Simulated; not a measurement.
`C=C(O)B([SiH3])Cl` + `OC(F)[SiH3]` → `OC(F)B([SiH3])Cl` + `C=C(O)[SiH3]`  (redistribution)

Isolated molecules relaxed with PBE0-D4/def2-TZVP; ΔE leaves out vibrations. CBS: MP2 limit from def2 TZ/QZ plus the TZ coupled-cluster correction, frozen cores. DFT in def2-TZVPP. B3LYP here is the variant with VWN-RPA as its local correlation; programs differ in this. One conformer a species, not always the lowest.

| level | ΔE (kJ/mol) | difference from CCSD(T)/CBS |
| --- | --- | --- |
| PBE0-D4 | 17.5 | 0.7 |
| ωB97X-V | 15.2 | -1.6 |
| ωB97M-V | 16.2 | -0.6 |
| B2PLYP | 17.4 | 0.6 |
| PBE | 16.9 | 0.1 |
| r2SCAN | 17.4 | 0.6 |
| PBE0 | 17.1 | 0.3 |
| B3LYP | 17.0 | 0.2 |
| HF/def2-TZVPP | 14.1 | -2.7 |
| SCS-MP2/def2-TZVPP | 17.1 | 0.3 |
| CCSD(T)/CBS | 16.8 | 0 |

Largest T1 diagnostic among the species: 0.014.

CCSD(T)/CBS has its own doubt, a few kJ/mol and more with outer-core shells, so smaller differences from it don't rank the levels.

Wall times of runs on species here (9 to 12 atoms): PBE0-D4/def2-TZVPP single point (4 runs), 2.8 to 4.9 s each; CCSD(T)/def2-TZVPP single point (4 runs), 84 s to 6.3 min each. They ran on 2 to 4 threads of Arm Neoverse V1 or Arm Neoverse V2. The hosts were shared with other jobs. The program was a development build.
